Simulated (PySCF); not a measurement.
# 3-chlorobenzylamine, C$_{7}$H$_{8}$ClN

Geometry:
```csv
atom,x (Å),y (Å),z (Å)
N1,-2.395,-0.388,0.578
C2,-1.476,-0.396,-0.548
C3,-0.012,-0.314,-0.178
C4,0.624,0.923,-0.027
C5,1.952,0.995,0.390
C6,2.671,-0.166,0.664
C7,2.039,-1.398,0.510
Cl8,2.919,-2.857,0.835
C9,0.712,-1.479,0.092
H10,-2.187,-1.169,1.199
H11,-2.250,0.452,1.136
H12,-1.730,0.448,-1.209
H13,-1.654,-1.311,-1.135
H14,0.072,1.842,-0.245
H15,2.439,1.967,0.500
H16,3.712,-0.126,0.988
H17,0.248,-2.461,-0.026
```

The calculation used PySCF, quadratic response CAM-B3LYP/aug-cc-pVDZ first hyperpolarisability, Taylor convention, gas phase. Geometry: PBE0-D3(BJ)/def2-SVP.

Question: Give the tensor of the second harmonic β(−2ω;ω,ω) at 1907 nm in the axes of these coordinates.

Answer: In au, Taylor convention; rows are the first index (the induced dipole):
```tsv
	xx	yy	zz	xy	xz	yz
x	-20.0	+50.7	-6.7	-37.6	+14.3	-5.6
y	-37.3	-96.7	-27.9	+50.5	-5.4	+21.6
z	+14.9	+21.6	+4.5	-5.6	-6.7	-27.8
```
Norm of βᵢ = ⅓ Σⱼ (βᵢⱼⱼ + βⱼᵢⱼ + βⱼⱼᵢ): 168.7 au, hyper-Rayleigh value 68.4 au.

The PySCF run behind this (17 atoms in its input) took 73 s (wall time) on one thread of Arm Neoverse V1, with a peak memory of 1.2 GiB. The host was shared, so the time is rough.
